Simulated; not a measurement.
Results of a calculation; reference values are marked as such.
Isoelectronic series with 80 electrons, each ion in its NIST ground configuration. Code: a radial shooting solver on a logarithmic mesh with Libxc functionals. Model: scalar-relativistic Kohn-Sham, r2SCAN, spin-polarised, spherical densities, finite nucleus; meta-GGA in the generalised Kohn-Sham scheme; Fermi nuclear charge, rms radius of each element as measured or else 0.836 A^(1/3) + 0.57 fm. Total energies (hartree) and mean radii <r> (bohr):

ion    configuration  E (hartree)     6s      5d      5p      4f
Hg              [Hg]  -19620.2429  2.672   1.494   1.042  0.4826
At5+            [Hg]  -22857.4748  1.769   1.101  0.8943  0.4176
Th10+           [Hg]  -26413.8004  1.402  0.9076  0.7805  0.3697
Am15+           [Hg]  -30309.1659  1.177  0.7814  0.6924  0.3325
Fm20+           [Hg]  -34569.0844  1.018  0.6896  0.6222  0.3025

Cost: 5 timed runs behind this took 0.25 to 0.27 s of wall time each (median 0.26 s), on one thread (processor not recorded).
